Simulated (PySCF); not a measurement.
BeHBr, SMILES [BeH][Br]. Atoms are numbered in the order given.

```xyz
3

Be     0.0000     0.0000    -1.6782
H      0.0000     0.0000    -3.0062
Br     0.0000     0.0000     0.2777
```

Geometry optimised at PBE0-D3(BJ)/def2-TZVPD.

The numbers are results of PBE/def2-TZVPD (PySCF), not measurements.

Mulliken values depend strongly on the basis, most of all with diffuse functions as here. ESP charges are fitted to the potential on shells at 1.4 to 2.0 van der Waals radii. Atomic charges (e):

```
atom  Mulliken  ESP fit    IAO  meta-Löwdin
----  --------  -------  -----  -----------
Be1      -0.12     0.42   1.28         1.09
H2        0.14    -0.22  -0.52        -0.44
Br3      -0.02    -0.20  -0.75        -0.65
```
